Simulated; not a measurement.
Np XV, 79 electrons, occupied as [Xe] 4f14 5d10 6s1. All-electron calculation, non-relativistic Kohn-Sham, TPSS, spin-polarised, spherical densities, point nucleus; open shells are filled with parallel spins first (spin-orbit coupling, left out, can overturn this in heavy ions); meta-GGA in the generalised Kohn-Sham scheme; relativity is left out, which matters for an element this heavy. Program: a radial shooting solver on a logarithmic mesh with Libxc functionals.

Normalised radial functions P(r) = r R(r), r in bohr:

r,5p up,5p down
0.002236,0.0093,0.0093
0.002958,0.0158,0.0158
0.003946,0.0268,0.0268
0.005221,0.0442,0.0442
0.006963,0.0723,0.0724
0.009287,0.1150,0.1150
0.01229,0.1737,0.1738
0.01639,0.2515,0.2516
0.02169,0.3340,0.3343
0.02892,0.3978,0.3981
0.03827,0.3897,0.3899
0.05104,0.2472,0.2473
0.06753,-0.0445,-0.0446
0.09007,-0.4054,-0.4057
0.1201,-0.5674,-0.5677
0.159,-0.2766,-0.2768
0.212,0.3935,0.3938
0.2805,0.8151,0.8156
0.3741,0.4007,0.4008
0.495,-0.6197,-0.6202
0.6603,-1.3593,-1.3604
0.8736,-1.2151,-1.2157
1.165,-0.5978,-0.5955
1.554,-0.1570,-0.1549
2.056,-0.0206,-0.0202
2.743,-0.0010,-0.0009
3.629,0.0000,0.0000

5p up: eigenvalue -422.64 eV, 3 radial nodes at r = 0.0651, 0.181, 0.421 bohr, <r> = 0.758 bohr, 90 % of the charge inside 1.07 bohr. 5p down: eigenvalue -422.32 eV, 3 radial nodes at r = 0.0651, 0.181, 0.421 bohr, <r> = 0.757 bohr, 90 % of the charge inside 1.07 bohr.

Time and hardware: the run behind this took 0.24 s of wall time on one thread (processor not recorded).
